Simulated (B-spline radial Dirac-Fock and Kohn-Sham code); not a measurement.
**Levels of muonic ²⁴⁷Bk**

Nucleus: ²⁴⁷Bk, Gaussian distribution, rms radius 5.8153 fm (empirical formula).

Method: the Dirac equation of a negative muon with reduced mass in the field of a spherical finite nucleus, with the Uehling potential to all orders; nuclear polarisation, deformation, hyperfine structure, self-energy, higher-order vacuum polarisation, relativistic recoil and electron screening are left out. Computed with a B-spline atomic structure program. For strongly deformed nuclei the low levels mix with nuclear rotations, which this model lacks.

| level | binding (keV) | point nucleus, no QED (keV) | vacuum polarisation (keV) | ⟨r⟩ (fm) |
| --- | --- | --- | --- | --- |
| 1s1/2 | 13480 | 31010 | 85.400 | 7.5 |
| 2s1/2 | 4851 | 8060 | 27.542 | 21.2 |
| 2p1/2 | 6560 | 8060 | 44.734 | 13.4 |
| 2p3/2 | 6283 | 6836 | 41.069 | 14.2 |
| 3s1/2 | 2417 | 3437 | 11.149 | 42.9 |
| 3p1/2 | 2949 | 3437 | 15.565 | 32.8 |
| 3p3/2 | 2876 | 3071 | 14.746 | 33.7 |
| 3d3/2 | 3067 | 3071 | 16.471 | 26.1 |
| 3d5/2 | 2987 | 2982 | 15.213 | 27.1 |
| 4d3/2 | 1718 | 1723 | 7.214 | 52.8 |
| 4d5/2 | 1686 | 1685 | 6.758 | 54.0 |
| 4f5/2 | 1691 | 1685 | 6.095 | 45.9 |
| 4f7/2 | 1673 | 1667 | 5.862 | 46.7 |

Question: By how much does the finite nuclear size lower the 1s binding energy?

Answer: By 17620 keV, 56.81 % of the point-nucleus value (point value plus vacuum polarisation less the binding energy). The 1s orbit has ⟨r⟩ = 7.5 fm.
